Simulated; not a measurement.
Results of a calculation; reference values are marked as such.
Bk I, configuration [Rn] 5f9 7s1 7p1 (not the ground configuration). Level of theory: Dirac Kohn-Sham, BLYP, spin-unpolarised, spherical densities, finite nucleus; open shells are shared between the two j in proportion to 2j + 1; Fermi nuclear charge, rms radius 5.82 fm (estimated from 0.836 A^(1/3) + 0.57 fm) (a radial shooting solver on a logarithmic mesh with Libxc functionals).

Normalised radial functions P(r) = r R(r) (large component), r in bohr:

```
   r/bohr * 6p1/2, o 5f5/2, + 5f7/2 (the largest magnitude, 0.973, reaches the edge; | marks zero, & curves that meet)
 0.001012                             &
 0.001416                             &*
 0.001997                             &*
 0.002794                             &*
  0.00391                             &*
 0.005471                             & *
 0.007656                             &  *
  0.01071                             &   *
  0.01499                             &    *
  0.02098                             &    *
  0.02959                             &   *
  0.04141                             |&*
  0.05795                          *  | &
  0.08109                      *      |   &
   0.1135                        *    |      +o
   0.1588                             |  *       +o
   0.2222                             |         *   &
   0.3109                             | *     o+
   0.4386                 *      &    |
   0.6137         o+        *         |
   0.8588  o+                         |          *
    1.202     &                       |                         *
    1.682             &               |                      *
    2.353                    +o       |          *
    3.293                         &   |  *
    4.608                           +o*
      6.5                             &
    9.096                             &
    12.73                             &
    17.81                             &
```

6p1/2: eigenvalue -34.576 eV, 4 radial nodes at r = 0.0477, 0.142, 0.328, 0.733 bohr, <r> = 1.49 bohr, 90 % of the charge inside 2.16 bohr. 5f5/2: eigenvalue -5.738 eV, 1 radial node at r = 0.390 bohr, <r> = 1.22 bohr, 90 % of the charge inside 1.99 bohr. 5f7/2: eigenvalue -4.282 eV, 1 radial node at r = 0.396 bohr, <r> = 1.28 bohr, 90 % of the charge inside 2.10 bohr.

Timing: the calculation behind this needed 0.38 s of wall time on one thread (processor not recorded).
